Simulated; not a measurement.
C6H6Se: where a starting geometry ends

The starting geometry of this gas-phase singlet was optimised with GFN2-xTB; its bonds are those of `C=c1cc[se]c1=C`.

```xyz
13

C     0.5341    1.9722    0.2139
C     0.3712    0.6831   -0.1081
C    -0.8153    0.1646   -0.7570
C    -0.8329   -1.1469   -1.0172
C     1.3651   -0.3692    0.1512
C     2.5574   -0.2367    0.7285
Se    0.7165   -2.0663   -0.4731
H    -0.2324    2.6957   -0.0035
H     1.4219    2.3408    0.6947
H    -1.6301    0.8235   -1.0078
H    -1.6315   -1.6935   -1.4892
H     3.2132   -1.0789    0.8694
H     2.9170    0.7174    1.0748
```

Question: Predict what it relaxes into with PBE-D3(BJ)/def2-SVP.

Answer: It keeps its bonds, and is `C=c1cc[se]c1=C`.

The energy falls by 0.12 eV over 7 steps:

```
step  E − E(last) (eV)
   1             0.119
   2             0.008
   3             0.000
   4             0.000
   5             0.000
   6             0.000
   7             0.000
```

Final geometry (Å):

```xyz
13

C     0.5322    2.0001    0.2181
C     0.3648    0.6889   -0.1104
C    -0.8329    0.1664   -0.7650
C    -0.8486   -1.1657   -1.0263
C     1.3757   -0.3794    0.1535
C     2.5875   -0.2522    0.7381
Se    0.7162   -2.0833   -0.4765
H    -0.2539    2.7360   -0.0053
H     1.4435    2.3685    0.7109
H    -1.6699    0.8306   -1.0261
H    -1.6615   -1.7248   -1.5092
H     3.2601   -1.1093    0.8859
H     2.9409    0.7300    1.0886
```

No frequencies were run, so the end isn't proven a minimum. Run with an electronic-structure code, 9.6 s on 4 threads of Intel(R) Xeon(R) Platinum 8175M CPU @ 2.50GHz (Skylake/Cascade Lake) (shared host).
